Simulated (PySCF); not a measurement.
HCl$_{4}$Si$_{2}$, charge +1, singlet, geometry from GFN2-xTB (a state made from the parent by changing its charge); PySCF with DF-HF/6-311G**.

PySCF was given this input:
```python
from pyscf import gto, scf

mol = gto.Mole()
mol.atom = '''
    Cl    2.91864049   -1.07438102   -0.35666217
    Si    1.63398962    0.38433247   -0.41856512
    Si   -0.72661439    0.20053712    0.10363308
    Cl   -0.83600653   -0.38331981    2.01377507
    Cl   -1.48067734   -1.15103895   -1.16368360
    Cl   -1.47930803    2.02886454   -0.18581842
    H     2.21172068    1.66970491   -0.82033669
'''
mol.basis = '6-311g**'
mol.charge = 1
mol.verbose = 4
mol.build()

mf = scf.RHF(mol)
mf.level_shift = 0.5
mf.max_cycle = 100
mf = mf.density_fit(auxbasis='def2-universal-jkfit')
mf.kernel()
```

Write the output that PySCF gives for this input, abridged.


```
PySCF version 2.14.0

[INPUT] verbose = 4
[INPUT] num. atoms = 7
[INPUT] num. electrons = 96
[INPUT] charge = 1
[INPUT] spin (= nelec alpha-beta = 2S) = 0
[INPUT] symmetry False subgroup None
[INPUT] Mole.unit = angstrom
[INPUT] Symbol           X                Y                Z      unit          X                Y                Z       unit  Magmom
[INPUT]  1 Cl     2.918640490000  -1.074381020000  -0.356662170000 AA    5.515431182166  -2.030285881231  -0.673993820293 Bohr   0.0
[INPUT]  2 Si     1.633989620000   0.384332470000  -0.418565120000 AA    3.087792872182   0.726283109078  -0.790973442096 Bohr   0.0
[INPUT]  3 Si    -0.726614390000   0.200537120000   0.103633080000 AA   -1.373102195268   0.378960234609   0.195838138645 Bohr   0.0
[INPUT]  4 Cl    -0.836006530000  -0.383319810000   2.013775070000 AA   -1.579823380048  -0.724369459020   3.805483358777 Bohr   0.0
[INPUT]  5 Cl    -1.480677340000  -1.151038950000  -1.163683600000 AA   -2.798074651450  -2.175148374207  -2.199043299648 Bohr   0.0
[INPUT]  6 Cl    -1.479308030000   2.028864540000  -0.185818420000 AA   -2.795487030570   3.833998324442  -0.351145922699 Bohr   0.0
[INPUT]  7 H      2.211720680000   1.669704910000  -0.820336690000 AA    4.179546349237   3.155284988742  -1.550211674032 Bohr   0.0

nuclear repulsion = 686.564249216121
number of shells = 76
number of NR pGTOs = 290
number of NR cGTOs = 162
basis = 6-311g**
ecp = {}

******** <class 'pyscf.df.df_jk.DFRHF'> ********
method = DFRHF
initial guess = minao
damping factor = 0
level_shift factor = 0.5
DIIS = <class 'pyscf.scf.diis.CDIIS'>
diis_start_cycle = 1
diis_space = 8
diis_damp = 0
SCF conv_tol = 1e-09
SCF conv_tol_grad = None
SCF max_cycles = 100
direct_scf = False
Set gradient conv threshold to 3.16228e-05
Initial guess from minao.
******** <class 'pyscf.df.df.DF'> ********
auxbasis = def2-universal-jkfit
init E= -2417.46958282849
  HOMO = -0.0449820583738187  LUMO = 0.284741704607829  gap/eV = 8.97224
cycle= 1 E= -2416.05215340668  delta_E= 1.42  |g|= 0.92  |ddm|= 2.43
  HOMO = -0.657312298328605  LUMO = 0.142452023630936  gap/eV = 21.76270
cycle= 2 E= -2416.34029806894  delta_E= -0.288  |g|= 0.228  |ddm|=  1.1
  HOMO = -0.624016757350595  LUMO = 0.254436116944566  gap/eV = 23.90392
cycle= 3 E= -2416.35655872652  delta_E= -0.0163  |g|= 0.0883  |ddm|= 0.262
  HOMO = -0.612998164886213  LUMO = 0.276156688749003  gap/eV = 24.19514
cycle= 4 E= -2416.360639953  delta_E= -0.00408  |g|= 0.043  |ddm|= 0.146
  HOMO = -0.613986754306232  LUMO = 0.277731633475625  gap/eV = 24.26489
cycle= 5 E= -2416.36184164416  delta_E= -0.0012  |g|= 0.0204  |ddm|= 0.0846
  HOMO = -0.615019431524527  LUMO = 0.277367163717633  gap/eV = 24.28308
cycle= 6 E= -2416.36216778644  delta_E= -0.000326  |g|= 0.0096  |ddm|= 0.0471
  HOMO = -0.615130748590048  LUMO = 0.277692459567491  gap/eV = 24.29496
cycle= 7 E= -2416.36225070554  delta_E= -8.29e-05  |g|= 0.0047  |ddm|= 0.0258
  HOMO = -0.615158564211687  LUMO = 0.277795648128549  gap/eV = 24.29852
cycle= 8 E= -2416.36227243767  delta_E= -2.17e-05  |g|= 0.00232  |ddm|= 0.0143
  HOMO = -0.615129664480756  LUMO = 0.277913425293033  gap/eV = 24.30094
cycle= 9 E= -2416.36227802023  delta_E= -5.58e-06  |g|= 0.00114  |ddm|= 0.00767
  HOMO = -0.615123877305593  LUMO = 0.277926043044249  gap/eV = 24.30113
cycle= 10 E= -2416.36227938898  delta_E= -1.37e-06  |g|= 0.000576  |ddm|= 0.0039
  HOMO = -0.615127055529417  LUMO = 0.277931693407241  gap/eV = 24.30137
cycle= 11 E= -2416.36227973581  delta_E= -3.47e-07  |g|= 0.000293  |ddm|= 0.00199
  HOMO = -0.615130732262687  LUMO = 0.277931832492431  gap/eV = 24.30147
cycle= 12 E= -2416.36227982567  delta_E= -8.99e-08  |g|= 0.000148  |ddm|= 0.00101
  HOMO = -0.615131834578195  LUMO = 0.277931186969911  gap/eV = 24.30148
cycle= 13 E= -2416.36227984911  delta_E= -2.34e-08  |g|= 7.64e-05  |ddm|= 0.0005
  HOMO = -0.615133520689512  LUMO = 0.27793033419452  gap/eV = 24.30151
cycle= 14 E= -2416.3622798555  delta_E= -6.4e-09  |g|= 3.99e-05  |ddm|= 0.000251
  HOMO = -0.615133222910789  LUMO = 0.277931117595429  gap/eV = 24.30152
cycle= 15 E= -2416.36227985727  delta_E= -1.76e-09  |g|= 2.09e-05  |ddm|= 0.000124
  HOMO = -0.615133481485399  LUMO = 0.277930774811109  gap/eV = 24.30152
cycle= 16 E= -2416.36227985775  delta_E= -4.84e-10  |g|= 1.11e-05  |ddm|= 6.11e-05
  HOMO = -0.615133175418042  LUMO = -0.22206958021162  gap/eV = 10.69581
Extra cycle  E= -2416.36227985791  delta_E= -1.56e-10  |g|= 4.73e-06  |ddm|= 4.05e-05
converged SCF energy = -2416.36227985791
```
